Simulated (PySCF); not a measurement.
Field gradients from PBE0/pcSseg-1 densities (PySCF, non-relativistic) at PBE0-D3(BJ)/def2-SVP geometries, isolated species, one conformer each; χzz is the principal value of largest magnitude, with Q(14N) = 0.02044 b, Q(17O) = −0.0256 b. Where η is near 1, a small change in the tensor can flip the sign of χzz. These gradients aren't converged with respect to the basis.

Question: These 14N couplings (χzz in MHz, η) are listed in rising order: (-5.832, 0.93); (-5.445, 0.16); (-5.209, 0.29); (-4.595, 0.36); (-4.331, 0.14); (3.354, 0.00). Assign them to: the amide nitrogen of `O=CNC1C=C1`; the primary amine nitrogen of `N[CH2][GeH]1[CH2]CC[CH2]1`; the pyridine-type nitrogen of `Cc1cnoc1`; the nitrogen bonded to C, Si and H of `[H][Si]([H])([H])NC(C)C`; the nitrogen bonded to Si and 2 H of `C[Si](C)(C)N`; the isocyanate nitrogen of `O=C=NC1CC1`.

Answer: -5.832 MHz, η 0.93: the pyridine-type nitrogen of `Cc1cnoc1`; -5.445 MHz, η 0.16: the primary amine nitrogen of `N[CH2][GeH]1[CH2]CC[CH2]1`; -5.209 MHz, η 0.29: the nitrogen bonded to C, Si and H of `[H][Si]([H])([H])NC(C)C`; -4.595 MHz, η 0.36: the nitrogen bonded to Si and 2 H of `C[Si](C)(C)N`; -4.331 MHz, η 0.14: the amide nitrogen of `O=CNC1C=C1`; 3.354 MHz, η 0.00: the isocyanate nitrogen of `O=C=NC1CC1`.

Question: Rank these 17O sites by the size of the quadrupole coupling, smallest first.
A. The ring oxygen of `Cc1cnoc1`
B. The amide oxygen of `O=CNC1C=C1`
C. The oxygen bonded to C of `O=C=NC1CC1`

Answer: C (4.649 MHz), B (9.670 MHz), A (10.71 MHz).

All sites together:

```tsv
nucleus	site	Vzz (au)	η	χzz (MHz)
14N	the amide nitrogen of O=CNC1C=C1	-0.902	0.14	-4.331
14N	the primary amine nitrogen of N[CH2][GeH]1[CH2]CC[CH2]1	-1.134	0.16	-5.445
14N	the pyridine-type nitrogen of Cc1cnoc1	-1.214	0.93	-5.832
14N	the nitrogen bonded to C, Si and H of [H][Si]([H])([H])NC(C)C	-1.085	0.29	-5.209
14N	the nitrogen bonded to Si and 2 H of C[Si](C)(C)N	-0.957	0.36	-4.595
14N	the isocyanate nitrogen of O=C=NC1CC1	0.698	0.00	3.354
17O	the amide oxygen of O=CNC1C=C1	-1.608	0.04	9.670
17O	the ring oxygen of Cc1cnoc1	1.780	0.12	-10.71
17O	the oxygen bonded to C of O=C=NC1CC1	0.773	0.46	-4.649
```

Run times: 6 timed runs behind this (PBE0/pcSseg-1 NMR shielding; inputs of 11 to 20 atoms) took 8.9 to 62 s of wall time each (median 17 s), on one thread of various AMD EPYC and Arm Neoverse processors (where recorded). Some hosts were shared, so the times are rough.
